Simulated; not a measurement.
Pu XI, 84 electrons, occupied as [Hg] 6p4 (not the ground configuration).

Calculated with a radial shooting solver on a logarithmic mesh with Libxc functionals: Dirac Kohn-Sham, PBE, spin-unpolarised, spherical densities, finite nucleus; open shells fill j = l - 1/2 first; Fermi nuclear charge, rms radius 5.8948 fm.

Energy parts (hartree):
| part | energy |
|---|---|
| total | -29645.9535 |
| kinetic | 36686.2149 |
| electron-nucleus | -76365.2352 |
| Hartree | 10524.9265 |
| exchange-correlation | -491.8596 |

Orbitals (lengths in bohr, moments of r in powers of bohr; r(max) is where P^2 peaks):
orbital  occ.  eigenvalue (hartree)    r(max)       <r^4>   <1/r>      <r^2>
1s1/2       2             -4484.523  0.007818   1.750e-07   127.3  0.0002466
2s1/2       2             -849.3016   0.04700  0.00002348   32.34   0.003618
2p1/2       2             -820.7425   0.03331  0.00001331   32.34   0.002477
2p3/2       4             -664.1761   0.04251  0.00002606   23.36   0.003640
3s1/2       2             -220.3693    0.1328   0.0008336   11.75    0.02341
3p1/2       2             -207.1465    0.1227   0.0007027   11.66    0.02096
3p3/2       4             -170.8673    0.1409    0.001146   9.287    0.02705
3d3/2       4             -149.7170    0.1082   0.0007211   9.191    0.02024
3d5/2       6             -142.4439    0.1130   0.0008284   8.722    0.02186
4s1/2       2             -61.23676    0.2951     0.01670   5.042     0.1080
4p1/2       2             -55.19534    0.2906     0.01688   4.935     0.1073
4p3/2       4             -45.62061    0.3257     0.02622   4.119     0.1342
4d3/2       4             -35.95124    0.3130     0.02713   3.942     0.1328
4d5/2       6             -34.20044    0.3230     0.03060   3.777     0.1412
4f5/2       6             -21.49068    0.2732     0.03117   3.521     0.1328
4f7/2       8             -21.02477    0.2775     0.03302   3.459     0.1369
5s1/2       2             -18.18230    0.6083      0.2847   2.267     0.4522
5p1/2       2             -15.77318    0.6238      0.3338   2.161     0.4860
5p3/2       4             -13.39173    0.6940      0.5099   1.863     0.6015
5d3/2       4              -9.79626    0.7413      0.7732   1.664     0.7273
5d5/2       6              -9.42464    0.7630      0.8666   1.605     0.7705
6s1/2       2              -6.83926     1.222       4.341   1.071      1.787
6p1/2       2              -5.98867     1.296       5.652  0.9972      2.033
5f5/2       0              -5.41340    0.8976       2.335   1.248      1.217
6p3/2       2              -5.38459     1.430       8.129  0.8893      2.445
5f7/2       0              -5.34903    0.9100       2.450   1.229      1.248
6d3/2       0              -4.17218     1.636       14.54  0.7678      3.252
6d5/2       0              -4.08089     1.676       15.83  0.7494      3.398
7s1/2       0              -3.53447     2.268       41.61  0.5960      5.616

The highest occupied level is 6p3/2 at -146.52 eV. The configuration is held as typed, so some empty levels lie below it. The electron density at the nucleus is 7.246e+06 e/bohr^3. Summed over all electrons, <r^2> = 29.02 bohr^2, which gives a Langevin (diamagnetic) susceptibility term of -23 x 10^-6 cm^3/mol.

Run time: the calculation behind this needed 0.24 s on one thread (processor not recorded).
